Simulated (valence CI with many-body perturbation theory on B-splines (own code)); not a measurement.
## E1 transitions of Rf⁸⁸⁺

Calculated by relativistic CI+MBPT: six valence electrons over a frozen Dirac-Fock core [Ne], a basis of 9 s, 9 p, 8 d, 6 f, 3 g, 1 h functions for each j, with the one-electron correlation potential Σ1, the two-electron term Σ2, the three-electron term Σ3, Breit, model QED; selected CI, second order for the rest, scaled by the run's own slope (own B-spline code, finite nucleus).

The last digits are not significant, and no measured levels were compared; by estimate large intervals hold to a few tenths of a per cent, small ones and those within an open d or f shell to about a per cent. Among the levels kept, up to 1400 cm⁻¹ of a level comes from second order outside the variational space, and about a tenth of that is noise between levels of different J, which matters for small intervals.

Lines 1 to 50 of 185 in falling wavelength, among levels below 22079 × 10³ cm⁻¹, chosen from the strongest by gf and those to the six lowest levels. Wavelengths and rates use the calculated energies. Electric multipoles are in the length gauge with retardation, E1 and E2 with the static RPA response of the core. Weak lines are less certain than strong ones. Lines between different terms over intervals too small for the method are left out, as are lines whose strength nearly cancels. The highest levels of a list are the least certain.

Levels are named by their leading jj configuration (3d3/2^4 stands for four electrons in 3d with j = 3/2), which in mixed levels can hold well under half, so a name can repeat and another be missing. Letters in brackets count levels of one name in rising energy.

```tsv
λ vac (nm)	Upper	Lower	A (s⁻¹)	S (a.u.) with core polarisation	S without
5.338	(3s 3p1/2^2 3p3/2^2 3d3/2) J=2 [a]	(3s^2 3p1/2 3p3/2^2 3d3/2) J=2 [c]	1.59e+09	5.96e-04	6.04e-04
5.201	(3s 3p1/2^2 3p3/2^2 3d3/2) J=1 [b]	(3s^2 3p1/2 3p3/2^2 3d3/2) J=1 [d]	2.23e+09	4.64e-04	4.70e-04
5.008	(3s 3p1/2^2 3p3/2^2 3d3/2) J=3	(3s^2 3p1/2 3p3/2^2 3d3/2) J=2 [c]	7.52e+09	3.26e-03	3.30e-03
4.737	(3s 3p1/2^2 3p3/2^2 3d3/2) J=1 [b]	(3s^2 3p1/2 3p3/2^2 3d3/2) J=1 [c]	2.79e+09	4.39e-04	4.45e-04
4.679	(3s 3p1/2^2 3p3/2^2 3d3/2) J=3	(3s^2 3p1/2 3p3/2^2 3d3/2) J=3 [b]	2.35e+09	8.31e-04	8.41e-04
4.608	(3s 3p1/2^2 3p3/2^2 3d3/2) J=2 [b]	(3s^2 3p1/2 3p3/2^2 3d3/2) J=1 [d]	6.54e+09	1.58e-03	1.60e-03
4.583	(3s 3p1/2^2 3p3/2^2 3d3/2) J=4	(3s^2 3p1/2 3p3/2^2 3d3/2) J=3 [b]	2.01e+10	8.61e-03	8.71e-03
4.548	(3s 3p1/2^2 3p3/2^2 3d3/2) J=1 [b]	(3s^2 3p1/2 3p3/2^2 3d3/2) J=2 [c]	2.71e+09	3.77e-04	3.82e-04
4.430	(3s 3p1/2^2 3p3/2^2 3d3/2) J=0	(3s^2 3p1/2 3p3/2^2 3d3/2) J=1 [c]	9.91e+09	4.25e-04	4.30e-04
4.240	(3s 3p1/2^2 3p3/2^2 3d3/2) J=2 [b]	(3s^2 3p1/2 3p3/2^2 3d3/2) J=1 [c]	1.91e+10	3.60e-03	3.64e-03
4.214	(3s^2 3p1/2 3p3/2 3d3/2^2) J=2	(3s^2 3p1/2 3p3/2^2 3d3/2) J=3 [b]	2.28e+09	4.21e-04	4.27e-04
4.111	(3s 3p1/2^2 3p3/2^2 3d3/2) J=2 [c]	(3s^2 3p1/2 3p3/2^2 3d3/2) J=1 [d]	1.53e+10	2.62e-03	2.65e-03
4.088	(3s 3p1/2^2 3p3/2^2 3d3/2) J=2 [b]	(3s^2 3p1/2 3p3/2^2 3d3/2) J=2 [c]	8.03e+09	1.35e-03	1.37e-03
4.046	(3s 3p1/2^2 3p3/2^2 3d3/2) J=2 [a]	(3s^2 3p1/2 3p3/2^2 3d3/2) J=3 [a]	6.70e+09	1.09e-03	1.11e-03
4.023	(3s^2 3p1/2 3p3/2 3d3/2^2) J=3 [a]	(3s^2 3p1/2 3p3/2^2 3d3/2) J=3 [b]	7.10e+09	1.60e-03	1.62e-03
4.007	(3s 3p1/2^2 3p3/2^2 3d3/2) J=1 [a]	(3s^2 3p1/2 3p3/2^2 3d3/2) J=1 [b]	1.92e+10	1.83e-03	1.85e-03
4.005	(3s 3p1/2^2 3p3/2^3) J=2	(3s^2 3p1/2 3p3/2^3) J=2	2.70e+10	4.28e-03	4.34e-03
3.959	(3s 3p1/2^2 3p3/2^2 3d3/2) J=3	(3s^2 3p1/2 3p3/2^2 3d3/2) J=4	4.93e+09	1.06e-03	1.07e-03
3.933	(3s^2 3p1/2 3p3/2 3d3/2^2) J=3 [b]	(3s^2 3p1/2 3p3/2^2 3d3/2) J=2 [c]	3.12e+09	6.55e-04	6.62e-04
3.911	(3s 3p1/2^2 3p3/2^2 3d3/2) J=2 [a]	(3s^2 3p1/2 3p3/2^2 3d3/2) J=2 [a]	3.42e+10	5.05e-03	5.11e-03
3.904	(3s^2 3p1/2 3p3/2 3d3/2^2) J=2	(3s^2 3p1/2 3p3/2^2 3d3/2) J=2 [b]	6.72e+09	9.87e-04	9.99e-04
3.893	(3s 3p1/2^2 3p3/2^2 3d3/2) J=1 [c]	(3s^2 3p1/2 3p3/2^2 3d3/2) J=1 [c]	2.24e+10	1.96e-03	1.98e-03
3.891	(3s 3p1/2^2 3p3/2^2 3d3/2) J=4	(3s^2 3p1/2 3p3/2^2 3d3/2) J=4	3.44e+10	8.99e-03	9.10e-03
3.873	(3s 3p1/2^2 3p3/2^2 3d3/2) J=1 [a]	(3s^2 3p1/2 3p3/2^2 3d3/2) J=0	1.50e+10	1.29e-03	1.31e-03
3.854	(3s 3p1/2^2 3p3/2^2 3d3/2) J=3	(3s^2 3p1/2 3p3/2^2 3d3/2) J=3 [a]	3.79e+10	7.48e-03	7.58e-03
3.848	(3s 3p1/2^2 3p3/2^3) J=2	(3s^2 3p1/2 3p3/2^3) J=1	4.60e+10	6.47e-03	6.55e-03
3.844	(3s 3p1/2^2 3p3/2^2 3d3/2) J=1 [a]	(3s^2 3p1/2 3p3/2^2 3d3/2) J=2 [a]	1.88e+10	1.58e-03	1.60e-03
3.808	(3s^2 3p1/2 3p3/2^2 3d3/2) J=1 [a]	(3s^2 3p1/2 3p3/2^3) J=2	1.99e+10	1.63e-03	1.65e-03
3.788	(3s 3p1/2^2 3p3/2^2 3d3/2) J=4	(3s^2 3p1/2 3p3/2^2 3d3/2) J=3 [a]	1.92e+10	4.65e-03	4.70e-03
3.766	(3s 3p1/2^2 3p3/2^2 3d3/2) J=2 [a]	(3s^2 3p1/2 3p3/2^2 3d3/2) J=1 [a]	4.27e+10	5.63e-03	5.69e-03
3.764	(3s 3p1/2^2 3p3/2^2 3d3/2) J=1 [c]	(3s^2 3p1/2 3p3/2^2 3d3/2) J=2 [c]	1.31e+10	1.03e-03	1.05e-03
3.758	(3s^2 3p1/2 3p3/2 3d3/2^2) J=1	(3s^2 3p1/2 3p3/2^2 3d3/2) J=2 [b]	8.23e+10	6.46e-03	6.54e-03
3.739	(3s^2 3p1/2 3p3/2 3d3/2^2) J=3 [a]	(3s^2 3p1/2 3p3/2^2 3d3/2) J=2 [b]	4.96e+09	8.96e-04	9.05e-04
3.732	(3s 3p1/2^2 3p3/2^2 3d3/2) J=3	(3s^2 3p1/2 3p3/2^2 3d3/2) J=2 [a]	3.01e+10	5.41e-03	5.47e-03
3.730	(3s^2 3p1/2 3p3/2 3d3/2^2) J=4	(3s^2 3p1/2 3p3/2^2 3d3/2) J=3 [b]	1.07e+10	2.47e-03	2.49e-03
3.726	(3s^2 3p1/2 3p3/2 3d3/2^2) J=3 [b]	(3s^2 3p1/2 3p3/2^2 3d3/2) J=3 [b]	2.29e+10	4.09e-03	4.13e-03
3.704	(3s 3p1/2^2 3p3/2^2 3d3/2) J=1 [a]	(3s^2 3p1/2 3p3/2^2 3d3/2) J=1 [a]	1.54e+10	1.16e-03	1.17e-03
3.692	(3s 3p1/2^2 3p3/2^2 3d3/2) J=2 [c]	(3s^2 3p1/2 3p3/2^2 3d3/2) J=2 [c]	2.92e+10	3.63e-03	3.67e-03
3.670	(3s^2 3p1/2 3p3/2^2 3d3/2) J=2 [a]	(3s^2 3p1/2 3p3/2^3) J=2	1.32e+10	1.61e-03	1.63e-03
3.666	(3s^2 3p1/2 3p3/2^2 3d3/2) J=1 [a]	(3s^2 3p1/2 3p3/2^3) J=1	2.03e+10	1.48e-03	1.49e-03
3.603	(3s 3p1/2^2 3p3/2^2 3d3/2) J=2 [b]	(3s^2 3p1/2 3p3/2^2 3d3/2) J=2 [b]	5.78e+10	6.67e-03	6.75e-03
3.602	(3s 3p1/2^2 3p3/2^2 3d3/2) J=1 [b]	(3s^2 3p1/2 3p3/2^2 3d3/2) J=1 [b]	2.67e+10	1.85e-03	1.87e-03
3.559	(3s^2 3p1/2 3p3/2 3d3/2^2) J=2	(3s^2 3p1/2 3p3/2^2 3d3/2) J=1 [b]	7.12e+09	7.92e-04	7.99e-04
3.559	(3s^2 3p1/2 3p3/2^2 3d3/2) J=3 [a]	(3s^2 3p1/2 3p3/2^3) J=2	1.07e+10	1.67e-03	1.68e-03
3.539	(3s^2 3p1/2^2 3d3/2 3d5/2) J=2	(3s^2 3p1/2^2 3p3/2 3d5/2) J=1	1.36e+10	1.49e-03	1.51e-03
3.538	(3s^2 3p1/2 3p3/2^2 3d3/2) J=2 [a]	(3s^2 3p1/2 3p3/2^3) J=1	9.99e+09	1.09e-03	1.10e-03
3.534	(3s 3p1/2^2 3p3/2^2 3d3/2) J=1 [a]	(3s 3p1/2^2 3p3/2^3) J=2	6.05e+10	3.96e-03	4.00e-03
3.534	(3s^2 3p1/2^2 3p3/2 3d3/2) J=1	(3s^2 3p1/2^2 3p3/2^2) J=0	1.51e+10	9.86e-04	9.96e-04
3.533	(3s^2 3p1/2 3p3/2 3d3/2^2) J=2	(3s^2 3p1/2 3p3/2^2 3d3/2) J=3 [a]	5.73e+10	6.23e-03	6.30e-03
3.533	(3s^2 3p1/2 3p3/2^2 3d3/2) J=1 [b]	(3s^2 3p1/2 3p3/2^3) J=2	1.17e+11	7.67e-03	7.75e-03
```

Cost: the run behind this took 7.5 min on one thread of Intel Xeon at 2.3 GHz. The host was shared with other jobs, which can slow a run.
